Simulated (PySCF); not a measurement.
C6H12BO2, charge +1, singlet, geometry from GFN2-xTB (a state made from the parent by changing its charge). Base run: PySCF with DF-BLYP/3-21G.

The PySCF input:
```python
from pyscf import gto, scf, dft

mol = gto.M(
    atom='''
C     1.49202579    1.21349012   -0.64470143
C     0.79342459   -0.05676484   -0.21146057
C     1.32126196   -1.26917907   -0.93992452
O     1.20805843   -0.24802578    1.26640390
B     0.08172798    0.01706875    1.77838249
O    -1.08704255    0.27329974    1.36687474
C    -0.80952369    0.05340257   -0.13885228
C    -1.54379516   -1.22430206   -0.48178847
C    -1.40301144    1.25210583   -0.83892589
H     2.56542186    1.08621440   -0.52444815
H     1.18631217    2.06958749   -0.04996221
H     1.28877669    1.41363096   -1.69324165
H     0.93776721   -2.19915933   -0.53375553
H     2.40548611   -1.28784483   -0.86298552
H     1.05365341   -1.20402808   -1.99174852
H    -2.60175074   -1.09380162   -0.26606015
H    -1.43738874   -1.44466833   -1.54052334
H    -1.18407259   -2.06911976    0.09869495
H    -0.98470160    2.18935716   -0.48752644
H    -1.23293681    1.16658505   -1.90941809
H    -2.47562624    1.27319618   -0.66324802
''',
    basis='3-21g',
    charge=1,
    verbose=4,
)

mf = dft.RKS(mol)
mf.xc = 'blyp'
mf = mf.density_fit(auxbasis='def2-universal-jkfit')
mf.kernel()
```

The base run was repeated with changes; each row names its change, and settings that it needs were set with it.

```
change                                                           ΔE vs base (kcal/mol)  <S^2>  SCF cycles
---------------------------------------------------------------  ---------------------  -----  ----------
base                                                                             0.000  0.000          11
charge = 1; multiplicity = 5; reference = restricted open-shell                    ___  6.000          20
charge = 1; multiplicity = 3; reference = restricted open-shell                   81.3  2.000          17
charge = 3; multiplicity = 1                                                       ___  0.000          19
charge = 2; multiplicity = 4                                                     447.3  3.753          16
charge = 2; multiplicity = 2                                                     347.4  0.751          15
reference = unrestricted                                                         0.000  0.000          11
charge = 1; multiplicity = 5                                                       ___    ___          16
charge = 0; multiplicity = 2; reference = restricted open-shell                 -137.7  0.750          10
charge = 2; multiplicity = 2; reference = restricted open-shell                  347.6  0.750          15
charge = 0; multiplicity = 2                                                    -138.0  0.752          11
charge = 1; multiplicity = 3                                                      80.9  2.002          13
```

Problem. Fill in the missing entries.

Solution. 
- charge = 1; multiplicity = 5; reference = restricted open-shell, ΔE vs base (kcal/mol): 274.5
- charge = 3; multiplicity = 1, ΔE vs base (kcal/mol): 830.9
- charge = 1; multiplicity = 5, ΔE vs base (kcal/mol): 273.5
- charge = 1; multiplicity = 5, <S^2>: 6.004

Open shells are given as the SCF converged; they aren't shown to be the lowest states, and a large step between rows can be another state.

All states are at the same geometry, so the differences are vertical. Another spin state of an ion may lie lower. Anions depend strongly on diffuse functions, and one that lies above the neutral species isn't bound at this level. A row whose <S^2> is well above S(S+1) is a mixture of spin states.
